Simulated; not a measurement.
Consider the formal exchange of groups at the Si–C bond: `C=C(C)[SiH3]` + `C[O][ZnH]` → `[SiH3]C[O][ZnH]` + `C=CC`.

Computed with an electronic-structure code on PBE0-D4/def2-TZVP structures; ΔE is electronic, products minus reactants. CBS: MP2 limit from def2 TZ/QZ plus the TZ coupled-cluster correction, frozen cores. Functionals use def2-TZVPP. Scalar relativity is left out up to krypton. Each species was taken in one conformer, which may not be the lowest.

(1) Is it downhill or uphill in electronic energy at CCSD(T)/CBS, and by how much? (Estimate.)

(2) What do these levels give: r2SCAN-D4, ωB97X-V, B2PLYP, PBE, r2SCAN, MP2/def2-TZVPP, SCS-MP2/def2-TZVPP, CCSD/def2-TZVPP, CCSD(T)/def2-TZVPP, HF/CBS(def2), MP2/CBS(def2), CCSD/CBS(def2)? (Best estimate.)

Largest T1 diagnostic among the species: 0.017.

Results:

(1) The calculation gave: Uphill: ΔE = +0.11 eV.

(2) Computed: r2SCAN-D4 0.07, ωB97X-V 0.10, B2PLYP 0.12, PBE 0.06, r2SCAN 0.07, MP2/def2-TZVPP 0.16, SCS-MP2/def2-TZVPP 0.16, CCSD/def2-TZVPP 0.13, CCSD(T)/def2-TZVPP 0.12, HF/CBS(def2) 0.17, MP2/CBS(def2) 0.15, CCSD/CBS(def2) 0.11 eV.

Wall times of runs on species here (7 to 12 atoms): PBE0-D4/def2-TZVPP single point (4 runs), 1.2 to 3.7 s each on 2 to 4 threads; CCSD(T)/def2-TZVPP single point (2 runs), 11 s to 3.9 min each on 2 threads. They ran on various AMD EPYC, Arm Neoverse and Intel Xeon processors (where recorded). Some hosts were shared, and the program was a development build.
